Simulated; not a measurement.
In(OEt2)F3 (C₄H₁₀F₃InO). Charge 0, multiplicity 3. Geometry PBE-D4/def2-SVP, that of the neutral singlet; atoms count from 1.

| atom | x (Å) | y (Å) | z (Å) |
| --- | --- | --- | --- |
| In1 | -0.8440 | -1.9435 | -1.1938 |
| O2 | 0.0672 | -0.1108 | -0.2107 |
| C3 | -0.7596 | 0.3814 | 0.8864 |
| C4 | -2.0044 | 1.0192 | 0.3032 |
| C5 | 1.4819 | -0.2977 | 0.0942 |
| C6 | 2.2458 | 1.0096 | 0.0041 |
| H7 | -0.1584 | 1.1152 | 1.4617 |
| H8 | -0.9981 | -0.4843 | 1.5424 |
| H9 | -1.7508 | 1.9286 | -0.2763 |
| H10 | -2.5380 | 0.3221 | -0.3772 |
| H11 | -2.6971 | 1.3020 | 1.1202 |
| H12 | 1.5695 | -0.7730 | 1.0960 |
| H13 | 1.8302 | -1.0249 | -0.6669 |
| H14 | 1.9072 | 1.7516 | 0.7551 |
| H15 | 3.3226 | 0.8199 | 0.1875 |
| H16 | 2.1406 | 1.4556 | -1.0044 |
| F17 | -1.1926 | -2.8157 | 0.5519 |
| F18 | 0.8175 | -2.4304 | -2.1573 |
| F19 | -2.4394 | -1.2247 | -2.1162 |

In the def2 sets In takes a core potential; there is no spin–orbit coupling. At PBE0-D4/def2-TZVP a singlet of charge 0 lies 5.79 eV below the triplet at the same geometry.

(1) Estimate the Mulliken populations from the PBE0/def2-TZVP orbitals of the program.

(2) Where does the spin sit?

(3) And the Mayer bond orders between heavy atoms (over 0.3)?

Results:

(1) 
```json
{"atom": "In1", "charge (e)": "0.73", "spin (α − β)": "0.85"}
{"atom": "O2", "charge (e)": "-0.18", "spin (α − β)": "0.17"}
{"atom": "C3", "charge (e)": "-0.10", "spin (α − β)": "0.00"}
{"atom": "C4", "charge (e)": "-0.38", "spin (α − β)": "0.00"}
{"atom": "C5", "charge (e)": "-0.11", "spin (α − β)": "0.00"}
{"atom": "C6", "charge (e)": "-0.35", "spin (α − β)": "0.03"}
{"atom": "H7", "charge (e)": "0.14", "spin (α − β)": "0.01"}
{"atom": "H8", "charge (e)": "0.18", "spin (α − β)": "0.03"}
{"atom": "H9", "charge (e)": "0.13", "spin (α − β)": "0.01"}
{"atom": "H10", "charge (e)": "0.19", "spin (α − β)": "0.01"}
{"atom": "H11", "charge (e)": "0.14", "spin (α − β)": "0.00"}
{"atom": "H12", "charge (e)": "0.14", "spin (α − β)": "0.01"}
{"atom": "H13", "charge (e)": "0.17", "spin (α − β)": "0.02"}
{"atom": "H14", "charge (e)": "0.13", "spin (α − β)": "0.00"}
{"atom": "H15", "charge (e)": "0.15", "spin (α − β)": "0.00"}
{"atom": "H16", "charge (e)": "0.15", "spin (α − β)": "0.00"}
{"atom": "F17", "charge (e)": "-0.37", "spin (α − β)": "0.29"}
{"atom": "F18", "charge (e)": "-0.38", "spin (α − β)": "0.28"}
{"atom": "F19", "charge (e)": "-0.36", "spin (α − β)": "0.30"}
```
Mulliken values depend strongly on the basis.

(2) Summed by element: In 0.85, O 0.17, C 0.02, H 0.09, F 0.87, of 2 unpaired in all. Largest on single atoms: In1 0.85, F19 0.30, F17 0.29.

(3) In1–F17 0.52 (1.98 Å); In1–F18 0.55 (1.98 Å); In1–F19 0.54 (1.98 Å); O2–C3 0.88 (1.46 Å); O2–C5 0.87 (1.46 Å); C3–C4 1.04 (1.52 Å); C5–C6 1.01 (1.52 Å).
